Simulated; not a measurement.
Reactions of Al2GaH6N (`[NH2][Al]([AlH2])[GaH2]`).

Gas-phase electronic energies from the program, PBE0-D4/def2-TZVP geometries. CCSD(T)/CBS is the MP2 limit (def2-TZVPP, def2-QZVPP) plus CCSD(T) − MP2 in def2-TZVPP, frozen cores. This one scheme is used for every species, atoms too. For atomizations the MP2-based limit and the directly extrapolated one differ by several kJ/mol either way, and by 10 to 25 for some Ge, Se and Sn compounds, so smaller differences from it don't rank the levels. Double bonds are as drawn, so ΔE can hold a change between cis and trans. Functionals use def2-TZVPP. B3LYP here is the variant with VWN-RPA as its local correlation; programs differ in this. Open shells (•) are unrestricted, without spin–orbit coupling. Spin–orbit coupling would lower the free atoms: a little for Al; clearly for Ga. Bonds to Ga are less sure, by a few kJ/mol each and by 10 to 20 or more in all where they break to atoms, as the def2 sets lack core-valence functions. Scalar relativity is left out up to krypton. One conformer a species, not always the lowest.

```csv
reaction,CCSD(T)/CBS(def2) (kcal/mol)
`[NH2][Al]([AlH2])[GaH2]` + `CC(=N)O` → `C/C(O)=[N]\[AlH2]` + `[NH2][AlH][GaH2]`,-20.5
`[NH2][Al]([AlH2])[GaH2]` + `B/C=C/O[SiH3]` → `B/C=C\O[SiH2][GaH2]` + `[NH2][AlH][AlH2]`,7.4
`[NH2][Al]([AlH2])[GaH2]` + `C=C[SiH3]` → `C=[C]([SiH3])[GaH2]` + `[NH2][AlH][AlH2]`,4.2
`[NH2][Al]([AlH2])[GaH2]` + NH₃ → `[NH2][AlH2]` + `[NH2][AlH][GaH2]`,-22.5
`[NH2][Al]([AlH2])[GaH2]` → 2 Al• + Ga• + 6 H• + N•,?
`[NH2][Al]([AlH2])[GaH2]` + H₂ → `[NH2][AlH][GaH2]` + `[AlH3]`,?
```

Q: Fill in the missing values. (Estimate.)

A: Computed: `[NH2][Al]([AlH2])[GaH2]` → 2 Al• + Ga• + 6 H• + N•: +616.9 kcal/mol; `[NH2][Al]([AlH2])[GaH2]` + H₂ → `[NH2][AlH][GaH2]` + `[AlH3]`: -2.5 kcal/mol.

Largest T1 diagnostic: 0.018, for Al•.

Wall-clock times of runs on species here (2 to 14 atoms): PBE0-D4/def2-TZVPP single point (13 runs), 0.05 to 3.5 s each on 2 to 4 threads, plus one NVIDIA H100 GPU for one of the runs; PBE0-D4/def2-TZVP vibrational analysis (11 runs), 0.15 s to 2.4 min each on 2 to 4 threads, plus one NVIDIA H100 GPU for one of the runs. They ran on various AMD EPYC, Arm Neoverse and Intel Xeon processors (where recorded). Some hosts and some GPUs were shared, and the program was a development build.
